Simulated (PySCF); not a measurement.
**`C#CC(Cl)=C=CCl`, C$_{5}$H$_{2}$Cl$_{2}$**

Geometry:
| atom | x (Å) | y (Å) | z (Å) |
| --- | --- | --- | --- |
| C1 | -2.573 | 0.792 | -0.180 |
| C2 | -1.588 | 0.121 | 0.043 |
| C3 | -0.439 | -0.672 | 0.307 |
| Cl4 | -0.752 | -2.271 | 0.945 |
| C5 | 0.797 | -0.272 | 0.098 |
| C6 | 2.020 | 0.127 | -0.118 |
| Cl7 | 2.980 | 0.946 | 1.067 |
| H8 | -3.445 | 1.389 | -0.376 |
| H9 | 2.533 | -0.027 | -1.073 |

Computed, not measured: TDDFT CAM-B3LYP/def2-TZVPD circular dichroism and optical rotation, one conformer, gas phase (PySCF 2.14.0). Geometry: PBE0-D3(BJ)/def2-SVP.

No stereocentre is labelled: unless the shape is locked (an allene, a helicene, a hindered biaryl), the mirror image is equally populated and a measured rotation or CD is zero.

(1) Draw the ECD and absorption spectra from the lowest 12 states, each a Gaussian of half-width 0.35 eV at 1/e height.

Answers

(1) 
| E (eV) | λ (nm) | Δε (L mol⁻¹ cm⁻¹) | ε (L mol⁻¹ cm⁻¹) |
| --- | --- | --- | --- |
| 4.08 | 304 | +0.08 | 0.719 |
| 4.18 | 297 | +0.16 | 2.5 |
| 4.28 | 290 | +0.28 | 9.31 |
| 4.38 | 283 | +0.41 | 34.4 |
| 4.48 | 277 | +0.53 | 117 |
| 4.58 | 271 | +0.62 | 349 |
| 4.68 | 265 | +0.71 | 897 |
| 4.78 | 259 | +0.91 | 1970 |
| 4.88 | 254 | +1.30 | 3680 |
| 4.98 | 249 | +1.89 | 5840 |
| 5.08 | 244 | +2.56 | 7890 |
| 5.18 | 239 | +3.08 | 9040 |
| 5.28 | 235 | +3.28 | 8830 |
| 5.38 | 231 | +3.11 | 7390 |
| 5.48 | 226 | +2.65 | 5510 |
| 5.58 | 222 | +2.12 | 4300 |
| 5.68 | 218 | +1.71 | 4870 |
| 5.78 | 215 | +1.54 | 8190 |
| 5.88 | 211 | +1.59 | 14800 |
| 5.98 | 207 | +1.64 | 24000 |
| 6.08 | 204 | +1.39 | 33600 |
| 6.18 | 201 | +0.67 | 40200 |
| 6.28 | 197 | -0.35 | 41100 |
| 6.38 | 194 | -1.29 | 36100 |
| 6.48 | 191 | -1.70 | 27600 |
| 6.58 | 188 | -1.38 | 18700 |
| 6.68 | 186 | -0.41 | 11800 |

Δε uses R in velocity form, ε uses f in length form. Only the states computed contribute, so the short-wavelength end is incomplete.

The PySCF run behind this (9 atoms in its input) needed 80 s of wall time on one thread of AMD EPYC 9R45, with a peak memory of 1.2 GiB. The host was shared with other jobs.
